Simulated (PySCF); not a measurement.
Simulated C 1s region for (H2Al-mu-CCH)2 (C4H6Al2), binding energy against the vacuum level.

Every computed line was given a Gaussian of 0.8 eV full width at half maximum and an area set by the number of equivalent atoms; the highest printed point is 100. Method: delta-SCF UKS SCAN, pcX-2 on the ionised atom, pcseg-1 elsewhere, spin-free X2C in PySCF.

binding energy (eV), intensity and a bar:
```
    289.5          0 
    289.6          1 
    289.7          2 
    289.8          3 #
    289.9          7 ##
    290.0         12 ####
    290.1         20 ######
    290.2         31 #########
    290.3         44 #############
    290.4         59 ##################
    290.5         73 ######################
    290.6         86 ##########################
    290.7         95 ############################
    290.8         99 ##############################
    290.9        100 ##############################
    291.0         96 #############################
    291.1         88 ##########################
    291.2         76 #######################
    291.3         62 ###################
    291.4         48 ##############
    291.5         34 ##########
    291.6         22 #######
    291.7         14 ####
    291.8          8 ##
    291.9          4 #
    292.0          2 
    292.1          1 
    292.2          0
```

How many maxima does the curve show, and how many computed lines lie under it?

The curve has 1 maximum (at 290.9 eV). Under it lie 2 lines from 2 inequivalent carbon sites. At this width some lines have no maximum of their own.

Decompose the envelope and assign each component. Bonds: Al1–C4, Al1–C9, C4–C5, C4–Al6, Al6–C9, C9–C10. Hydrogens: H2, H3 on Al1; H11 on C5; H7, H8 on Al6; H12 on C10.

| position (eV) | relative area | line | atoms | environment |
| --- | --- | --- | --- | --- |
| 290.63 | 2 | C 1s | C4/C9 | carbon bonded to 2 Al and C |
| 291.10 | 2 | C 1s | C5/C10 | carbon bonded to C and H |

What are the centre and the root-mean-square width of the whole band?

The area-weighted mean of the lines is 290.86 eV. Their own spread about it is 0.24 eV (rms) and each Gaussian has σ = 0.8/2.355 = 0.34 eV; the variances add, which gives 0.41 eV.

Above which line width would these two lines show one maximum?

Two equal Gaussians merge once their distance is under 2σ = FWHM/1.177. With 0.47 eV between them that is a full width over 0.55 eV.

The listed C 1s values span 0.47 eV, from C4/C9 (bonded to C and 2 Al) to C5/C10 (bonded to C and H).

The curve has no shake-up lines and no vibrational structure. Atoms equivalent by their bonding share one computed value, that of the first of them. Spin contamination (⟨S²⟩ against 0.75 for a pure doublet) is marked for C 1s of C4/C9 (0.87) and C 1s of C5/C10 (0.88), which makes these values less certain. Isolated species at its PBE0-D3(BJ)/def2-SVP geometry (one conformer only).

Run time: the PySCF run behind this (12 atoms in its input) took 31 s of wall time on one thread of Arm Neoverse V2, with a peak memory of 0.51 GiB. The host was shared with other jobs, which can slow a run.
